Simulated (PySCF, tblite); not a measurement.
Isomers of C3H12Ge2Si. Computed with GFN2-xTB (tblite): harmonic, unscaled wavenumbers at the GFN2-xTB geometry, gas phase. The method is semi-empirical: single wavenumbers can be off by several per cent or more. Modes of hydrogen on germanium and silicon can be 10 to 20 % off. One conformer each.

Electronic energies: PBE0-D3(BJ)/def2-SVP at its own geometries (PySCF, gas phase).

| SMILES | electronic energy, lowest = 0 (kcal/mol) |
| --- | --- |
| [SiH3][Ge@@H]([GeH3])[CH]1CC1 | 5.6 |
| C=CC[SiH2][GeH2][GeH3] | 1.3 |
| C=C(C)[SiH2][GeH2][GeH3] | 0.0 |
| C=[CH][GeH2][Ge@@H]([CH3])[SiH3] | 1.8 |

**Question.** How do GFN2-xTB zero-point energies change the relative energies?

**Answer.** 
```
                          SMILES  ZPE (kcal/mol)  of it from modes above 1550 cm⁻¹  electronic (kcal/mol)  with ZPE, lowest = 0 (kcal/mol)  lowest mode (cm⁻¹)  rings
        C=C(C)[SiH2][GeH2][GeH3]            76.2                              44.1                    0.0                              0.0                 16i      0
          C=CC[SiH2][GeH2][GeH3]            76.2                              44.2                    1.3                              1.3                  9i      0
C=[CH][GeH2][Ge@@H]([CH3])[SiH3]            76.4                              45.9                    1.8                              2.0                   5      0
   [SiH3][Ge@@H]([GeH3])[CH]1CC1            77.0                              42.4                    5.6                              6.4                 15i      1
```

The zero-point energies span 0.8 kcal/mol, from `C=CC[SiH2][GeH2][GeH3]` to `[SiH3][Ge@@H]([GeH3])[CH]1CC1`. Slightly imaginary modes are left out of the zero-point energy: `C=C(C)[SiH2][GeH2][GeH3]` 16.4i cm⁻¹, `C=CC[SiH2][GeH2][GeH3]` 9.4i cm⁻¹ and `[SiH3][Ge@@H]([GeH3])[CH]1CC1` 14.7i cm⁻¹. The order is unchanged.

**Question.** And how do the electronic energies of GFN2-xTB itself compare?

**Answer.** `C=C(C)[SiH2][GeH2][GeH3]` 3.1; `C=CC[SiH2][GeH2][GeH3]` 4.4; `C=[CH][GeH2][Ge@@H]([CH3])[SiH3]` 11.7; `[SiH3][Ge@@H]([GeH3])[CH]1CC1` 0.0 kcal/mol, lowest = 0. Against the energies above, taken from the same isomer `C=C(C)[SiH2][GeH2][GeH3]`, the largest difference is 8.7 kcal/mol. The two levels were optimised apart and needn't hold the same conformer.

Wall time of the runs with 18 atoms in the input: PBE0-D3(BJ)/def2-SVP geometry optimisation in PySCF (4 runs), 2.8 to 7.6 min each. They ran on one thread of various Arm Neoverse processors. Each time covers all that its run computed. The hosts were shared with other jobs, which can slow a run.
